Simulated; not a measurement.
Ga(H)(OH)(OMe) (CH5GaO2), SMILES C[O][GaH][OH].

Geometry: PBE-D3(BJ)/def2-SVP. The structure was generated by enumeration; whether it is a known compound was not checked. Other conformers were not sampled.

Two levels are set side by side: PBE/def2-SVPD and PBE0/def2-SVPD. Energy differences of separate SCF runs at the same geometry; the states with an electron removed or added have multiplicity 2 and 2. Differences are taken from unrounded values.

```csv
quantity,PBE0
vertical ionisation energy (eV),10.03
vertical singlet–triplet gap (eV),5.67
```

What does PBE give, and how far is it from PBE0? (Estimate from the structure and the level; the computed values follow.)


```csv
quantity,PBE,PBE minus PBE0
vertical ionisation energy (eV),9.70,-0.33
vertical singlet–triplet gap (eV),5.29,-0.38
```
